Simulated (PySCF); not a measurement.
Several molecules and their computed UV-vis stick spectra, shuffled. Theory: TDDFT PBE0/def2-SVPD, vertical, gas phase, core orbitals frozen in the response in PySCF. Geometries: GFN2-xTB; one conformer of each isolated species. Triplets are in the Tamm–Dancoff approximation.

A. `C=C(C)[SiH](C)C`
B. `[SiH2](C/C=C\C)C`
C. `NCCC(C)(C)C`

Lowest singlet levels (six at most, fewer where fewer were computed) with oscillator strengths:

1. 6.67 eV (f 0.005); 6.97 eV (f 0.015); 7.03 eV (f 0.398); 7.50 eV (f 0.002); 7.61 eV (f 0.012); 7.78 eV (f 0.014); T1 4.29 eV
2. 6.12 eV (f 0.021); 6.77 eV (f 0.007); 7.14 eV (f 0.007); 7.15 eV (f 0.007); 7.95 eV (f 0.051); 7.99 eV (f 0.001); T1 5.87 eV
3. 6.27 eV (f 0.032); 6.61 eV (f 0.088); 6.74 eV (f 0.249); 6.97 eV (f 0.102); 7.10 eV (f 0.013); 7.30 eV (f 0.005); T1 4.27 eV

**Question.** Which spectrum belongs to which structure?

**Answer.** 1 = A, 2 = C, 3 = B.
- A: S1 at 6.67 eV, HOMO-1→LUMO (97%); Löwdin shares by element: HOMO carbon 76% or more (atoms not listed hold the other 24%); LUMO carbon 66% or more, silicon 6%, hydrogen 6% or more (atoms not listed hold the other 21%); HOMO -7.36 and LUMO 0.09 eV; point group Cs.
- B: S1 at 6.27 eV, HOMO→LUMO+1 (48%), HOMO→LUMO (45%); Löwdin shares by element: HOMO carbon 72% or more, silicon 7% (atoms not listed hold the other 22%); LUMO carbon 45% or more, silicon 15% (atoms not listed hold the other 39%); HOMO -6.71 and LUMO 0.44 eV.
- C: S1 at 6.12 eV, HOMO→LUMO (70%), HOMO→LUMO+1 (28%); Löwdin shares by element: HOMO nitrogen 60%, carbon 20% or more, hydrogen 6% or more (atoms not listed hold the other 15%); LUMO carbon 34% or more (atoms not listed hold the other 66%); HOMO -6.71 and LUMO 0.59 eV; point group Cs.
B and C have S1 within 0.15 eV of each other; their strongest listed levels stand at 6.74 eV (f 0.249) and 7.95 eV (f 0.051).

Without π bonds the low states are Rydberg-like; a valence basis with one diffuse set may place them up to an eV too high.

Run times: 3 timed runs behind this (TDDFT PBE0/def2-SVPD; inputs of 18 to 22 atoms) needed 62 to 86 s of wall time each, on one thread of Arm Neoverse N1. The hosts were shared, so the times are rough.
